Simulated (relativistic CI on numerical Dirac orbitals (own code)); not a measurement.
## One change at a time: Fr³⁵⁺

Base calculation: Dirac-Coulomb-Breit CI, orbitals from a KLI potential per configuration, model QED (radiative potential, 1s self-energy scaled to tabulated hydrogen-like ionisation energies), unscaled Slater integrals.

Configurations in the expansion (outside the closed core [Ar] 3d10 4p6 4d10): 4s²4f⁶, 4s²4f⁵5s, 4s²4f⁵5p, 4s4f⁷, 4s²4f⁵6s. Levels of other configurations are missing.

Variants: (1) configuration mixing switched off. Shifts of the energy above 4s²4f⁶ ⁵D0, in cm⁻¹, for the lowest level and the first level of each name with at least 55 % of one term (blank where a level changes its place among those of its configuration and J or its character, or is not in the variant):

```csv
Level,Base,Δ(1)
4s²4f⁶ ⁵D0,0.0,0.0
4s²4f⁶ ⁷F2,74857.5,-45.5
4s²4f⁶ ⁷F3,94498.7,-47.6
4s²4f⁶ ⁷F0,113169.8,-37.0
4s²4f⁶ ³O11,256779.6,-72.0
4s²4f⁶ ³O12,261267.8,-79.0
```

At this charge energies of transitions that change n are usually good to better than 1 %, and those within a shell (Δn = 0) to a few per cent. Terms inside the open d or f shell come out 10 to 20 % too wide with unscaled integrals.

Ionisation energy from the two ground configurations alone: base 1452.96 eV. The NIST ASD value (theoretical) is 1460 eV.

LS names give the leading component of a level, which can be under half, so a name can repeat, a term be missing and a line seem to break the LS rules.

Of two timed runs behind this, the shorter took 1 s of wall time and the longer 1.1 s, on one thread (processor not recorded).
